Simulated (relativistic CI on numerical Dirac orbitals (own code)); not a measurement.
# Bh XLII: sensitivity of the levels to the model

Base calculation: Dirac-Coulomb-Breit CI, KLI orbitals optimised for each configuration, model QED (radiative potential, 1s self-energy scaled to tabulated hydrogen-like ionisation energies), unscaled Slater integrals.

CI space (outside the closed core [Kr] 4d10): 4f¹⁴5s²5p⁴, 4f¹⁴5s5p⁵, 4f¹⁴5s²5p³5d, 4f¹⁴5p⁶, 4f¹⁴5s²5p³5f, 4f¹⁴5s5p⁴5d, 4f¹⁴5s²5p³5g, 4f¹⁴5s5p⁴5f, 4f¹⁴5s²5p²5d5f, 4f¹⁴5s5p⁴5g, 4f¹³5s²5p⁵, 4f¹⁴5p⁵5d, 4f¹⁴5s²5p³6s, 4f¹⁴5s5p³5d², 4f¹⁴5s²5p³6p, 4f¹⁴5p⁵5f, 4f¹⁴5s²5p²5f6s, 4f¹⁴5p⁵6s, 4f¹⁴5s5p³5d6s, 4f¹⁴5s5p⁴6s, 4f¹⁴5s²5p³6d, 4f¹³5s²5p⁴5d, 4f¹⁴5s²5p²5d², 4f¹⁴5s²5p5d³, 4f¹⁴5s²5p5d²5f, 4f¹⁴5s5p²5d³, 4f¹⁴5s²5p5d²5g, 4f¹⁴5s5p²5d²5f, 4f¹⁴5p⁴5d², 4f¹⁴5p³5d³, 4f¹⁴5p³5d²5f, 4f¹⁴5p³5d²5g, 4f¹⁴5s²5p²6s², 4f¹⁴5s²5p5d6s², 4f¹⁴5s²5p5f6s², 4f¹⁴5s5p²5d6s², 4f¹⁴5s²5p5g6s², 4f¹⁴5s5p²5f6s². Double excitations out of closed p, d and f shells are left out; levels of such configurations are missing from the list, as are those of other unlisted configurations, and high levels can miss mixing partners. These lack a partner that the ground configuration has and come out too high: 4f¹³5s²5p⁴5d, 4f¹⁴5s5p⁴5g, 4f¹⁴5s²5p³6s, 4f¹⁴5s²5p³6p, 4f¹⁴5s5p⁴6s.

Variants: (1) QED terms removed; (2) configuration mixing switched off. Shifts of the energy above 4f¹⁴5s²5p⁴ ³P2, in eV, for the lowest level and the first level of each name with at least 55 % of one term (blank where a level changes its place among those of its configuration and J or its character, or is not in the variant):

| Level | Base | Δ(1) | Δ(2) |
| --- | --- | --- | --- |
| 4f¹⁴5s²5p⁴ ³P2 | 0.000 | 0.000 | 0.000 |
| 4f¹⁴5s²5p⁴ ¹S0 | 7.626 | +0.002 | +0.216 |
| 4f¹⁴5s²5p³5d ³P°0 | 152.824 | +0.399 | +0.011 |
| 4f¹⁴5s²5p⁴ ³P1 | 191.063 | +0.023 | +0.616 |
| 4f¹⁴5s²5p⁴ ¹D2 | 194.521 | +0.025 | +0.853 |
| 4f¹⁴5s5p⁵ ³P°2 | 294.932 | +1.394 | +3.244 |
| 4f¹⁴5s5p⁵ ¹P°1 | 305.723 | +1.351 | +5.103 |
| 4f¹⁴5s²5p²5d² ³P0 | 313.183 | +0.778 | -1.358 |
| 4f¹⁴5s²5p³5d ³G°5 | 376.598 | +0.365 | +0.740 |
| 4f¹⁴5s²5p³5f ³D1 | 381.565 | +0.402 | +0.293 |
| 4f¹⁴5s²5p⁴ ³P0 | 388.544 | +0.056 | +1.902 |
| 4f¹⁴5s5p⁴5d ³D1 | 452.225 | +1.792 | +2.281 |
| 4f¹⁴5s5p⁴5d ³P0 | 456.032 | +1.781 | +2.614 |

At this charge energies of transitions that change n are usually good to better than 1 %, and those within a shell (Δn = 0) to a few per cent.

Ionisation energy from the two ground configurations alone: base 1601.06 eV.

LS names give the leading component of a level, which can be under half, so a name can repeat, a term be missing and a line seem to break the LS rules.

Cost: 3 timed runs behind this needed 16 to 19 s of wall time each, on one thread of Arm Neoverse V2. The hosts were shared, so the times are rough.
